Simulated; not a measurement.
A set of 12 reactions (ligand exchange), with CCSD(T)/CBS values in kJ/mol:

| reaction | ΔE |
| --- | --- |
| `C=C=C(Cl)O[SiH3]` + `[OH][Sn][OH]` → `[OH][Sn][O][SiH3]` + `C=C=C(O)Cl` | -21.6 |
| `F[Si](Cl)(Cl)I` + `N[SiH2]F` → `F[SiH2]N[Si](F)(Cl)Cl` + HI | 1.6 |
| `C=C[SiH2][SiH2]O` + `[SH][GeH3]` → `C=C[SiH2][S][GeH3]` + `O[SiH3]` | -78.9 |
| `CCB(O)O[SiH3]` + `NN[SiH3]` → `NN([SiH3])[SiH3]` + `CCB(O)O` | 32.4 |
| `O[CH2][SnH2][Cl]` + H₂S → `[SH][SnH2][Cl]` + CH₃OH | -90.7 |
| `FCO[SiH2]BCl` + H₂S → `S[SiH2]BCl` + `OCF` | 23.0 |
| `C[SiH2]C(F)BF` + `[AsH3]` → `FB[AsH2]` + `C[SiH2]CF` | -1.1 |
| `[OH][In]([SH])[O][SiH3]` + `O[SiH3]` → `[SiH3][O][In]([SH])[O][SiH3]` + H₂O | -20.0 |
| `CB(C)O[SiH3]` + `O[SiH3]` → `CB(O[SiH3])O[SiH3]` + CH₄ | -133.7 |
| `[SiH3]B[SiH2][SiH3]` + NH₃ → `NB[SiH2][SiH3]` + SiH₄ | -154.8 |
| `[NH]=[Nb]([NH2])([Cl])[Cl]` + H–F → `[NH]=[Nb]([NH2])([F])[Cl]` + HCl | 7.5 |
| `N[SiH2]C(O)(F)F` + HCl → `OC(F)(F)[SiH2]Cl` + NH₃ | -37.0 |

Gas-phase electronic energies from the program, PBE0-D4/def2-TZVP geometries. CBS: MP2 limit from def2 TZ/QZ plus the TZ coupled-cluster correction, frozen cores. This one scheme is used for every species. Functionals use def2-TZVPP. B3LYP here is the variant with VWN-RPA as its local correlation; programs differ in this. Elements past krypton have def2 core potentials. For As, Ge, I, In, Nb, Sn outer-core shells are correlated without core-valence functions, which leaves a few kJ/mol of doubt a bond. Scalar relativity is left out up to krypton. Each species was taken in one conformer, which may not be the lowest.

(1) Give the mean, mean absolute and largest difference (level minus CCSD(T)/CBS, kJ/mol) for: PBE-D4, r2SCAN-D4, B3LYP-D4, ωB97M-V, PBE, r2SCAN, B3LYP, MP2/def2-TZVPP, SCS-MP2/def2-TZVPP, CCSD/def2-TZVPP, CCSD(T)/def2-TZVPP, HF/def2-QZVPP, MP2/def2-QZVPP, SCS-MP2/def2-QZVPP. (An estimate is asked.)

The largest T1 diagnostic in the set is 0.020, for `[NH]=[Nb]([NH2])([F])[Cl]` (customary mark 0.02).

CCSD(T)/CBS is a level of theory with its own doubt, and the functionals carry their triple-zeta basis error, so these figures describe this set and don't rank the functionals.

Answers

(1) The calculation gave: 
```tsv
level	mean	mean absolute	largest
PBE-D4	0.9	7.1	15.1
r2SCAN-D4	-0.7	4.0	-13.4
B3LYP-D4	-0.8	4.3	-12.0
ωB97M-V	-1.0	3.7	-13.9
PBE	1.6	8.3	21.1
r2SCAN	-0.5	4.3	-14.4
B3LYP	0.3	6.3	-18.3
MP2/def2-TZVPP	-0.8	3.2	11.5
SCS-MP2/def2-TZVPP	-1.0	3.1	-11.4
CCSD/def2-TZVPP	-0.5	4.1	-12.9
CCSD(T)/def2-TZVPP	-0.5	3.1	-11.0
HF/def2-QZVPP	-2.9	9.8	17.0
MP2/def2-QZVPP	-0.5	4.1	13.7
SCS-MP2/def2-QZVPP	-0.8	2.6	-9.2
```

Wall times of runs on species here (2 to 15 atoms): PBE-D4/def2-TZVPP single point (43 runs), 0.2 to 23 s each on 2 to 4 threads, plus one NVIDIA H100 GPU for 5 of the runs; B3LYP-D4/def2-TZVPP single point (43 runs), 0.25 to 37 s each on 2 to 4 threads, plus one NVIDIA H100 GPU for 5 of the runs; MP2/def2-QZVPP single point (33 runs), 4.3 to 50 s each on 2 to 4 threads, plus one NVIDIA H100 GPU for 6 of the runs; PBE0-D4/def2-TZVP vibrational analysis (32 runs), 0.8 s to 5.7 min each on 2 to 4 threads, plus one NVIDIA H100 GPU for 2 of the runs. They ran on various AMD EPYC, Arm Neoverse and Intel Xeon processors (where recorded). Some hosts and some GPUs were shared, so the times are rough. The program was a development build.
